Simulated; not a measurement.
Exchange energies: the exact (Fock) value of the Kohn-Sham orbitals and density-functional approximations, as 100 (|E| - |E exact|)/|E exact|, negative where the magnitude is too small. Species: Tc+ [Kr] 4d5 5s1; N [He] 2s2 2p3; Mt4+ [Rn] 5f14 6d5; Rb4+ [Ar] 3d10 4s2 4p3; Sb4+ [Kr] 4d10 5s1. All-electron calculation, non-relativistic Kohn-Sham, LDA (Slater exchange, Perdew-Wang correlation), spin-polarised, spherical densities, point nucleus. Program: a radial shooting solver on a logarithmic mesh with Libxc functionals. Every spin shell is full or empty, so the densities are truly spherical. Functionals are evaluated on that one density, not self-consistently.

\begin{tabular}{lrrrrr}
functional & Tc+ & N & Mt4+ & Rb4+ & Sb4+ \\ \hline
exact (hartree) & -124.130 & -6.54345 & -568.613 & -96.4189 & -162.594 \\
LDA & -5.14 & -10.49 & -3.32 & -5.50 & -4.85 \\
B88 & +0.06 & +0.06 & +0.03 & +0.08 & +0.01 \\
PBE & -0.41 & -0.60 & -0.35 & -0.40 & -0.45 \\
revPBE & -0.25 & +0.23 & -0.28 & -0.21 & -0.30 \\
OPTX & +1.09 & +0.07 & +2.23 & +0.94 & +1.26 \\
SOGGA & -2.38 & -4.42 & -1.61 & -2.51 & -2.28 \\
B86b & +0.04 & +0.16 & -0.05 & +0.08 & -0.03 \\
G96 & +0.36 & +0.07 & +0.46 & +0.35 & +0.34 \\
APBE & +0.37 & +0.79 & +0.16 & +0.43 & +0.28 \\
MS2 & -0.51 & +0.51 & -0.71 & -0.43 & -0.61 \\
TASK & -2.29 & -2.50 & -1.61 & -2.39 & -2.20 \\
MVS & +0.06 & -0.11 & +0.01 & +0.04 & +0.07 \\
\end{tabular}

Cost: 5 timed runs behind this took 0.08 to 0.32 s of wall time each (median 0.18 s), on one thread (processor not recorded).
